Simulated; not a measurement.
A set of 12 reactions (substitution), with CCSD(T)/CBS values in kJ/mol:

```json
{"reaction": "CH₃OH + `O[SiH2]N[SiH3]` → `CN([SiH3])[SiH2]O` + H₂O", "ΔE": "-17.7"}
{"reaction": "`C[CH](C)[Ga]([CH](C)C)[CH](C)C` + `CC(C)(C)N` → `CC(C)NC(C)(C)C` + `C[CH](C)[GaH][CH](C)C`", "ΔE": "45.1"}
{"reaction": "`FC([SiH3])[SiH2]Cl` + NH₃ → `NC([SiH3])[SiH2]Cl` + H–F", "ΔE": "-34.9"}
{"reaction": "`FCC=[Se]` + `OC(F)(F)F` → `FCOC(F)(F)F` + `C=[Se]`", "ΔE": "35.5"}
{"reaction": "`CCCCCC(C)C` + HCl → `CCCCl` + `CCC(C)C`", "ΔE": "16.4"}
{"reaction": "`C[C@@H]1N[Si@@H]1F` + `CO[SiH](N)Cl` → `CN[SiH](Cl)OC` + `F[SiH]1CN1`", "ΔE": "48.9"}
{"reaction": "`CC(C)(O)F` + H–F → `CC(C)(F)F` + H₂O", "ΔE": "-1.8"}
{"reaction": "`ClC(Br)Br` + HCl → `ClC(Cl)Br` + HBr", "ΔE": "6.1"}
{"reaction": "`CC(C)C(=O)CC(=O)c1ccccc1` + H–F → `O=C(F)c1ccccc1` + `CC(=O)C(C)C`", "ΔE": "-7.3"}
{"reaction": "`N=[C](Cl)[AlH][F]` + NH₃ → `N=[C](N)[AlH][F]` + HCl", "ΔE": "-12.2"}
{"reaction": "`BCC(C)=O` + `OCO` → `BCOCO` + `CC=O`", "ΔE": "77.3"}
{"reaction": "`CNCC(F)(F)F` + CH₃OH → `CNCOC` + `FC(F)F`", "ΔE": "31.4"}
```

Isolated molecules relaxed with PBE0-D4/def2-TZVP; ΔE leaves out vibrations. CCSD(T)/CBS adds triple-zeta CCSD(T) − MP2 to the extrapolated MP2 energy (def2 sets, frozen cores). This one scheme is used for every species. DFT in def2-TZVPP. B3LYP here is the variant with VWN-RPA as its local correlation; programs differ in this. For Br, Ga, Se outer-core shells are correlated without core-valence functions, which leaves a few kJ/mol of doubt a bond. Scalar relativity is left out up to krypton. One conformer a species, not always the lowest.

(1) Give the mean, mean absolute and largest difference (level minus CCSD(T)/CBS, kJ/mol) for: r2SCAN-D4, PBE0-D4, B3LYP-D4, ωB97M-V, B2PLYP, PBE, HF/def2-TZVPP, MP2/def2-TZVPP, CCSD/def2-TZVPP, CCSD(T)/def2-TZVPP, HF/def2-QZVPP, MP2/def2-QZVPP, MP2/CBS(def2), CCSD/CBS(def2). (An estimate is asked.)

The largest T1 diagnostic in the set is 0.015, for `C=[Se]` (customary mark 0.02).

CCSD(T)/CBS is a level of theory with its own doubt, and the functionals carry their triple-zeta basis error, so these figures describe this set and don't rank the functionals.

Answers

(1) The program gave:
```tsv
level	mean	mean absolute	largest
r2SCAN-D4	-2.2	6.1	-20.5
PBE0-D4	-2.4	4.4	-12.2
B3LYP-D4	-3.3	6.4	-14.8
ωB97M-V	-2.9	5.2	-16.9
B2PLYP	-2.9	6.5	-21.0
PBE	-3.4	8.5	-27.5
HF/def2-TZVPP	-6.2	14.0	-40.0
MP2/def2-TZVPP	0.8	3.9	-9.2
CCSD/def2-TZVPP	-1.3	3.3	-8.8
CCSD(T)/def2-TZVPP	-0.9	2.1	-4.5
HF/def2-QZVPP	-6.4	14.2	-40.2
MP2/def2-QZVPP	1.3	4.2	-10.0
MP2/CBS(def2)	1.7	4.5	-10.7
CCSD/CBS(def2)	-0.4	1.6	-5.0
```

Wall times of runs on species here (2 to 31 atoms): PBE0-D4/def2-TZVPP single point (41 runs), 0.15 to 21 s each on 2 to 11 threads, plus one NVIDIA H100 GPU for 11 of the runs; CCSD(T)/def2-QZVPP single point (9 runs), 0.75 to 87 s each on 2 to 4 threads, plus one NVIDIA H100 GPU for one of the runs; MP2/def2-QZVPP single point (31 runs), 5.5 to 42 s each on 2 to 11 threads, plus one NVIDIA H100 GPU for 11 of the runs; PBE0-D4/def2-TZVP vibrational analysis (27 runs), 0.8 s to 5.1 min each on 2 to 4 threads, plus one NVIDIA H100 GPU for 2 of the runs. They ran on various AMD EPYC, Arm Neoverse and Intel Xeon processors (where recorded). Some hosts and some GPUs were shared with other jobs. The program was a development build.
